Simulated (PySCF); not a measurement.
BrCs, triplet, at the geometry of the source list (a higher spin typed on purpose: for a closed-shell molecule this is an excited state) (core potentials on Cs). Base run: PySCF with HF/def2-SV(P).

PySCF was given this input:
```python
from pyscf import gto, scf

mol = gto.M(
    atom='''
Cs   -1.02520000   -0.71830000   -0.87230000
Br    1.02520000    0.71830000    0.87230000
''',
    basis='def2-sv(p)',
    ecp={'Cs': 'def2-sv(p)'},
    spin=2,
    verbose=4,
)

mf = scf.UHF(mol)
mf.kernel()
```

The base run was repeated with changes; each row names its change, and settings that it needs were set with it.

```csv
change,ΔE vs base (kcal/mol),<S^2>,SCF cycles,dipole (D)
base,0.000,2.007,11,3.18
charge = 0; multiplicity = 7,458.6,12.002,13,1.59
charge = 0; multiplicity = 7; reference = restricted open-shell,459.4,12.000,17,1.62
charge = 2; multiplicity = 3; reference = restricted open-shell,428.6,2.000,9,-
charge = 0; multiplicity = 5,193.3,6.007,16,1.83
charge = 2; multiplicity = 3,425.9,2.007,10,-
charge = 0; multiplicity = 1,-86.5,0.000,9,11.18
charge = -1; multiplicity = 2,-92.2,0.750,12,-
charge = 1; multiplicity = 4,258.9,3.757,11,-
charge = 1; multiplicity = 2,75.7,0.756,10,-
reference = restricted open-shell,2.36,2.000,10,3.21
```

Open shells are given as the SCF converged; they aren't shown to be the lowest states, and a large step between rows can be another state.

All states are at the same geometry, so the differences are vertical. Another spin state of an ion may lie lower. Anions depend strongly on diffuse functions, and one that lies above the neutral species isn't bound at this level. A row whose <S^2> is well above S(S+1) is a mixture of spin states.
